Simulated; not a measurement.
Reactions of `CC(C)=N`.

Program: an electronic-structure code. Geometries: PBE0-D4/def2-TZVP. ΔE: electronic, gas phase. CBS: MP2 limit from def2 TZ/QZ plus the TZ coupled-cluster correction, frozen cores. This one scheme is used for every species. DFT in def2-TZVPP. B3LYP here is the variant with VWN-RPA as its local correlation; programs differ in this. def2 core potentials past Kr. For Se, Sn outer-core shells are correlated without core-valence functions, which leaves a few kJ/mol of doubt a bond. Scalar relativity is left out up to krypton. Each species was taken in one conformer, which may not be the lowest.

```csv
reaction,B3LYP-D4 (kcal/mol)
`CC(C)=N` + `C=N` → `C=NC(C)=N` + CH₄,-5.4
`CC(C)=N` + `CNC=O` → `CN(C)C=O` + `CC=N`,9.4
`CC(C)=N` + `FB(Cl)[SeH]` → `C[Se]B(F)Cl` + `CC=N`,4.9
`CC(C)=N` + BH₃ → `BC(C)=N` + CH₄,-8.4
`CC(C)=N` + NH₃ → `CC(=N)N` + CH₄,-6.4
`CC(C)=N` + `N=C(O)F` → `C/N=C(/O)F` + `CC=N`,11.9
`CC(C)=N` + `[NH2][SnH2][OH]` → `C[NH][SnH2][OH]` + `CC=N`,13.6
```

Problem. Give the CCSD(T)/CBS values in the same order. (Best estimate.)

Solution. The program gave: -3.5, 9.9, 5.1, -7.2, -3.7, 12.7, 14.6 kcal/mol.

Largest T1 diagnostic: 0.015, for `BC(C)=N`.

Wall times of runs on species here (4 to 12 atoms): PBE0-D4/def2-TZVPP single point (17 runs), 0.25 to 7 s each; PBE0-D4/def2-TZVP vibrational analysis (15 runs), 1.7 s to 4.8 min each. They ran on 2 to 4 threads of various AMD EPYC, Arm Neoverse and Intel Xeon processors (where recorded). Some hosts were shared with other jobs. The program was a development build.
